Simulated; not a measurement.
Program: an electronic-structure code. Geometries: PBE0-D4/def2-TZVP. ΔE: electronic, gas phase. CCSD(T)/CBS is the MP2 limit (def2-TZVPP, def2-QZVPP) plus CCSD(T) − MP2 in def2-TZVPP, frozen cores. This one scheme is used for every species. DFT in def2-TZVPP. For Ga outer-core shells are correlated without core-valence functions, which leaves a few kJ/mol of doubt a bond. Scalar relativity is left out up to krypton.

Reaction (cleavage of the B–Ga bond): `C[B]([SiH3])[GaH2]` + H–F → `CB(F)[SiH3]` + `[GaH3]`

`C[B]([SiH3])[GaH2]`:

Z-matrix (Å, degrees):
```
C
B 1 1.561
H 1 1.093 2 115.3
H 1 1.092 2 116.5 3 130.6
H 1 1.105 2 102.8 3 -114.3
Si 2 2.024 1 118.6 3 30.7
Ga 2 2.074 1 124.7 3 -154.8
H 6 1.492 2 113.6 1 -36.0
H 6 1.491 2 113.7 1 -160.0
H 6 1.495 2 106.6 1 82.6
H 7 1.577 2 123.4 1 -89.7
H 7 1.578 2 121.1 1 93.8
```

H–F:

Z-matrix (Å, degrees):
```
F
H 1 0.920
```

`CB(F)[SiH3]`:

```xyz
10

C     1.129    0.558   -0.986
B     0.508   -0.486   -0.013
F     1.179   -1.608    0.241
Si   -1.297   -0.280    0.926
H     1.225    1.527   -0.483
H     2.103    0.264   -1.382
H     0.444    0.741   -1.823
H    -2.220   -1.375    0.514
H    -1.945    1.021    0.602
H    -1.126   -0.361    2.404
```

`[GaH3]`:

Cartesian coordinates in Å:
```
Ga 0.000 0.000 -0.001
H 1.092 -0.997 0.523
H 0.051 1.510 0.420
H -1.144 -0.513 -0.942
```

CCSD(T)/CBS gives -33.7 kcal/mol.

(1) Another level gave -44.1 kcal/mol. Which?
A. PBE-QIDH/def2-TZVPP
B. SCS-MP2/def2-TZVPP
C. HF/def2-TZVPP
D. PBE0-D4/def2-TZVPP

Largest T1 diagnostic among the species: 0.014.

Results:

(1) C. HF/def2-TZVPP -44.1, SCS-MP2/def2-TZVPP -37.1, PBE-QIDH -35.9, PBE0-D4 -34.3 kcal/mol.

From BLYP to BHLYP (50 % exact exchange), in def2-TZVPP and without D4, ΔE moves by −1.9 kcal/mol. The D4 term adds +2.5 kcal/mol with B3LYP and +1.4 kcal/mol with PBE0; it sums over pairs of atoms, weighted by their polarisabilities, and B3LYP, whose exchange is more repulsive, gets the larger term.

CCSD(T)/CBS has its own doubt, a few kJ/mol and more with outer-core shells, so smaller differences from it don't rank the levels.

B3LYP here is the variant with VWN-RPA as its local correlation; programs differ in this.

Wall times of runs on species here (2 to 12 atoms): PBE0-D4/def2-TZVPP single point (4 runs), 0.15 to 4.5 s each on 2 to 4 threads; CCSD(T)/def2-QZVPP single point (2 runs), 0.75 to 29 s each on 2 threads; PBE0-D4/def2-TZVP relaxation (4 runs), 0.76 s to 1.9 min each on 2 to 4 threads; MP2/def2-QZVPP single point (2 runs), 35 to 56 s each on 2 to 4 threads; CCSD(T)/def2-TZVPP single point (4 runs), 0.25 s to 3.9 min each on 2 to 4 threads; PBE0-D4/def2-TZVP vibrational analysis (4 runs), 1.2 s to 3.4 min each on 2 to 4 threads. The processor was Arm Neoverse V1 (where recorded). Some hosts were shared, so the times are rough. The program was a development build.
